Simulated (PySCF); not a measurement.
trans-1,3,3,3-tetrafluoropropene (C₃H₂F₄), SMILES F/C=C/C(F)(F)F.

The structure is a stationary point at B3LYP-D3(BJ)/def2-SVP.

Two levels are set side by side: TDDFT-PBE/def2-SVPD (PySCF) and TDDFT-M06-2X/def2-SVPD (PySCF). Vertical, same geometry. The lowest singlet is HOMO→LUMO 93 % with PBE and HOMO→LUMO 98 % with the other functional; states are paired by order. Differences are taken from unrounded values.

```tsv
quantity	TDDFT-PBE
lowest singlet excitation (eV)	7.27
lowest triplet excitation (TDA) (eV)	4.44
first bright state (f over 0.05) (eV)	7.27
its oscillator strength	0.32
```

### Question
These are the TDDFT-PBE values. What does TDDFT-M06-2X give? (The exact figures need the calculation; the answer reports its results.)

### Answer

| quantity | TDDFT-M06-2X | TDDFT-PBE minus TDDFT-M06-2X |
|---|---|---|
| lowest singlet excitation (eV) | 7.68 | -0.42 |
| lowest triplet excitation (TDA) (eV) | 4.74 | -0.29 |
| first bright state (f over 0.05) (eV) | 7.68 | -0.42 |
| its oscillator strength | 0.36 | -0.05 |

A lower first singlet is the usual sign of a functional without exact exchange. Differences between two approximate levels are no errors against the true value.

Rough cost on one machine, each run with all the roots and properties that it gave: TDDFT-M06-2X against TDDFT-PBE about 20 times.
